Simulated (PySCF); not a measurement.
## Two-component Hartree-Fock for At+ (astatine, charge +1)

Start: [Xe] 4f14 5d10 6s2 6p4; 6p1/2 filled at m_j = -1/2, +1/2; 6p3/2 filled at m_j = +1/2, +3/2. Calculated with PySCF 2.14 in x2c-TZVPPall-2c with one added diffuse shell each of s, p, d, f type (12s12p10d4f, 126 functions): generalised Hartree-Fock with the X2C-1e Hamiltonian and a Gaussian nucleus; spin-orbit coupling (SO) screened by Boettger's factors.

```csv
spinor shell,electrons,"ε, screened SO (eV)",weight of nominal j (screened SO),"rms radius, screened SO (bohr)"
1s1/2,2,-96249.3,1.000,0.0172
2s1/2,2,-17615.1,1.000,0.0694
2p1/2,2,-16914.7,1.000,0.0585
2p3/2,4,-14310.5,1.000,0.0672
3s1/2,2,-4379.7,1.000,0.177
3p1/2,2,-4063.7,1.000,0.169
3p3/2,4,-3468.9,1.000,0.186
3d3/2,4,-2960.3,1.000,0.163
3d5/2,6,-2835.5,1.000,0.167
4s1/2,2,-1079.2,1.000,0.386
4p1/2,2,-939.47,1.000,0.388
4p3/2,4,-788.82,1.000,0.423
4d3/2,4,-562.18,1.000,0.429
4d5/2,6,-533.30,1.000,0.440
4f5/2,6,-235.22,1.000,0.452
4f7/2,8,-228.70,1.000,0.455
5s1/2,2,-220.99,1.000,0.843
5p1/2,2,-168.74,1.000,0.897
5p3/2,4,-138.05,1.000,0.980
5d3/2,4,-60.769,0.999,1.18
6s1/2,2,-33.349,0.999,2.09
6p1/2,2,-20.849,0.947,2.46
6p3/2,2,-17.500,0.958,2.73
```

(1) Where does 5d5/2 lie, and what is the 5d spin-orbit splitting (screened SO)?

| quantity | screened SO |
| --- | --- |
| E (hartree) | -22897.58310 |
| M_J | 2 |
| ⟨J²⟩ | 6.028 |
| ⟨L²⟩ | 3.072 |
| ⟨S²⟩ | 1.845 |

Each row is a mean over spinors that exchange with the open shell spreads, by up to 3.430 eV (6s1/2).

Breit and QED terms are absent; they matter most for the inner s and p1/2 levels.

Densities and radii are taken from the X2C orbitals without a picture-change correction, which distorts them close to the nucleus.

## Answers

(1) At -56.341 eV, 4.428 eV above 5d3/2.

Time and hardware: the PySCF run behind this took 7.2 s (wall time) on 4 threads of AMD EPYC 7R43. The host was shared, so the time is rough. Work shared with other runs, such as the integrals, isn't counted.
